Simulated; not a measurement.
CsF, singlet, geometry from GFN2-xTB (such geometries of metal compounds can be far from the true shape) (core potentials on Cs).

Here is a job for the program.
Input:
```yaml
crystal:
  periodic: [false, false, false]
  atoms:
    - {symbol: Cs, position_ang: [-0.00000000, -0.00000000, -0.32413647]}
    - {symbol: F, position_ang: [0.00000000, 0.00000000, 1.98083399]}
basis:
  gaussian:
    orbitals: def2-SVP
hamiltonian:
  xc: {name: B97M-V}
```

Task: What is the computed number of basis functions (B97M-V/def2-SVP)?

Result: 38

Task: What total energy does B97M-V/def2-SVP give?

Result: -239.845497 Ry
